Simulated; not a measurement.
Starting geometry of a relaxation: C2H7AlO (intended: SMILES CC[O][AlH2]), all coordinates scaled by 1.40; pre-relaxed with PBE0-D3(BJ)/def2-TZVP. The geometry shown is the pre-relaxed one.

```xyz
11

C     -1.2950     0.9428    -0.1819
C     -0.6961    -0.2095     0.5950
O      0.5854    -0.5047     0.1585
Al     2.1163    -0.8519    -0.3688
H     -1.3518     0.7004    -1.2456
H     -2.3044     1.1611     0.1757
H     -0.6865     1.8424    -0.0647
H     -1.3327    -1.0974     0.4875
H     -0.6700     0.0401     1.6637
H      3.3391    -0.1166     0.3154
H      2.2956    -1.9066    -1.5349
```
Charge 0, spin multiplicity 1.

Q: Where does a relaxation with frozen-core MP2/def2-TZVP, restricted take it?

A: After 10 energy evaluations the energy has fallen by 0.13 kcal/mol and the intended bonds are there. The end point (Cs): first-order saddle, 127i cm⁻¹. The lowest imaginary mode moves mainly H8, H9, H11, H10, O3. The symmetry of the start probably held the run here.
Displaced along the imaginary mode, the structure relaxes by a further 2.23 kcal/mol and now the bonds are those of the previous point (the C2–O3–Al4 angle, nearly linear before, is now bent). The end point (C1): minimum.

Final geometry:
Bonds (Å): C1–C2 1.515, C1–H5 1.090, C1–H6 1.092, C1–H7 1.091, C2–O3 1.416, C2–H8 1.094, C2–H9 1.097, O3–Al4 1.698, Al4–H10 1.578, Al4–H11 1.570; angles (°): C2–C1–H5 110.1, C2–C1–H6 110.6, C2–C1–H7 110.6, H5–C1–H6 108.7, H5–C1–H7 108.4, H6–C1–H7 108.4, C1–C2–O3 110.4, C1–C2–H8 109.9, C1–C2–H9 110.1, O3–C2–H8 108.1, O3–C2–H9 110.8, H8–C2–H9 107.4, C2–O3–Al4 132.1, O3–Al4–H10 118.9, O3–Al4–H11 116.7, H10–Al4–H11 124.5.

Bonds are judged by distance (1.2 times the sum of covalent radii, 1.32 for bridging hydrogen, 1.5 where pieces are held stiffly; atoms across a flat four-ring of two O, N, S or halogen bridges, and doubly bridged s-block atoms, are not joined).
